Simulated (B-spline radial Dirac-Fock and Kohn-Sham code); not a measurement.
**Magnetic form factor of the 3d shell of Db⁸³⁺**

System: Db⁸³⁺, [Ar] 3d4 (predicted ground configuration).

The run's input, task.json:

```json
{"items": [{
  "Z": 105,
  "q": 83,
  "cfg": [[1, 0, 2], [2, 0, 2], [2, 1, 6], [3, 0, 2], [3, 1, 6], [3, 2, 4]],
  "A": 268,
  "rrms": 5.9599,
  "do": ["scatter"],
  "s": [0.0, 0.05, 0.1, 0.15, 0.2, 0.25, 0.3, 0.35, 0.4, 0.45, 0.5, 0.6, 0.7, 0.8, 0.9, 1.0, 1.1, 1.2, 1.4, 1.6, 1.8, 2.0, 2.5, 3.0, 3.5, 4.0, 5.0, 6.0],
  "pz": [0, 0.1, 0.2, 0.3, 0.4, 0.5, 0.6, 0.8, 1.0, 1.2, 1.4, 1.6, 1.8, 2.0, 2.5, 3.0, 4.0, 5.0, 7.0, 10.0, 15.0, 20.0, 30.0, 40.0, 60.0, 100.0],
  "hv_scatter": [5000, 8047.8, 10000, 20000, 50000, 100000, 500000, 1000000]
}]}
```

Launch: `python xray_run.py task.json out`

Method: relativistic Hartree-Fock (Dirac-Fock) wave functions, averaged over the configuration. Computed with a B-spline atomic structure program. ⟨j_K⟩ is the integral of the 3d radial density with the spherical Bessel function j_K(4πsr), s = sin θ/λ.

```tsv
s (Å⁻¹)	⟨j0⟩	⟨j2⟩	⟨j4⟩
0	1.0000	0.0000	0.0000
0.05	0.9997	0.0001	0.0000
0.1	0.9990	0.0004	0.0000
0.15	0.9977	0.0009	0.0000
0.2	0.9959	0.0016	0.0000
0.25	0.9936	0.0026	0.0000
0.3	0.9908	0.0037	0.0000
0.35	0.9875	0.0050	0.0000
0.4	0.9837	0.0065	0.0000
0.45	0.9794	0.0082	0.0000
0.5	0.9746	0.0101	0.0000
0.6	0.9637	0.0144	0.0001
0.7	0.9509	0.0194	0.0002
0.8	0.9364	0.0251	0.0003
0.9	0.9201	0.0314	0.0004
1	0.9023	0.0382	0.0006
1.1	0.8831	0.0455	0.0009
1.2	0.8624	0.0533	0.0013
1.4	0.8175	0.0699	0.0023
1.6	0.7686	0.0874	0.0037
```

Radial moments of the shell: ⟨r²⟩ = 0.01394, ⟨r⁴⟩ = 0.0003253, ⟨r⁶⟩ = 1.141e-05 in powers of bohr.
